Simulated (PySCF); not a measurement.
Input for PySCF:
```python
from pyscf import gto, scf, mcscf, mrpt
import numpy

mol = gto.Mole()
mol.atom = '''
    Si   -0.03291802   -0.57713211   -0.91085473
    Ge    1.88988268    0.45981391   -0.07403076
    Ge   -1.87522015   -0.20229448    0.47994341
    H     0.20137694   -2.01861226   -1.03785832
    H    -0.32184500   -0.07099451   -2.25596927
    H     2.46510160    1.54086593   -0.94049729
    H     1.71504282    1.13986085    1.25306796
    H     3.05880630   -0.45164796    0.15795211
    H    -2.84110485   -1.34549813    0.58212661
    H    -2.74940872    0.95326672    0.09142629
    H    -1.06185499    0.50398131    3.91811050
'''
mol.basis = 'sto-3g'
mol.verbose = 4
mol.build()

mf = scf.RHF(mol)
mf.kernel()
mc = mcscf.CASSCF(mf, 4, 4)
mc.fix_spin_(ss=0.0)
mc.kernel()
occ = numpy.linalg.eigvalsh(mc.fcisolver.make_rdm1(mc.ci, mc.ncas, mc.nelecas))[::-1]
ss = mc.fcisolver.spin_square(mc.ci, mc.ncas, mc.nelecas)[0]
print('natural occupations', occ.round(4), ' <S^2>', round(ss, 4))
e2 = mrpt.NEVPT(mc).kernel()
print('E(NEVPT2) = %.10f' % (mc.e_tot + e2))
```

What does this run give for the SCF-reference HOMO energy, total energy, SCF-reference HOMO-LUMO gap, natural occupations of the active orbitals, SCF-reference Mulliken (on the basis functions themselves) charges in atom order, number of basis functions?


```yaml
SCF-reference HOMO energy: -3.60 eV
total_energy: -4393.778137 Ha
SCF-reference HOMO-LUMO gap: 5.34 eV
natural_occupations_of_the_active_orbitals: 1.98, 1.14, 0.86, 0.02
SCF-reference Mulliken (on the basis functions themselves) charges in atom order: Si1 0.42, Ge2 0.32, Ge3 0.30, H4 -0.14, H5 -0.14, H6 -0.13, H7 -0.12, H8 -0.12, H9 -0.12, H10 -0.12, H11 -0.16
number_of_basis_functions: 53
```
